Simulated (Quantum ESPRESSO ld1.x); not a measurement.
Task: Charge is removed step by step from the 2p down level of Cu, starting from [He] 2s2 2p(up 3, down 3) 3s2 3p6 3d10 4s1. Code: ld1.x of Quantum ESPRESSO 7.5. Model: scalar-relativistic Kohn-Sham, LDA (Slater exchange, Perdew-Zunger correlation), spin-polarised, spherical densities, point nucleus; open shells are filled with parallel spins first. At the starting occupation the eigenvalue is -916.38 eV. Estimate the energy to remove one whole electron from this level, the eigenvalue at the end, and how far E(n) bends from a straight line.

Result: Delta-SCF 942.92 eV; final eigenvalue -971.18 eV; the deviation from the straight line is -6.854 eV at 0.5 electron removed, the largest on the grid computed. Slater's transition state (half an electron removed) gives 943.11 eV. Integrating minus the eigenvalue over the occupation (Janak's theorem) gives 943.33 eV. In this scalar-relativistic scheme the density is built from large components alone, so the theorem holds only approximately. The mean slope of the eigenvalue, de/dn, is 54.8 eV per electron.

Timing: 11 timed runs behind this took 0.74 to 0.8 s of wall time each (median 0.78 s), on one thread of Intel Xeon at 2.6 GHz. The hosts were shared with other jobs, which can slow a run.
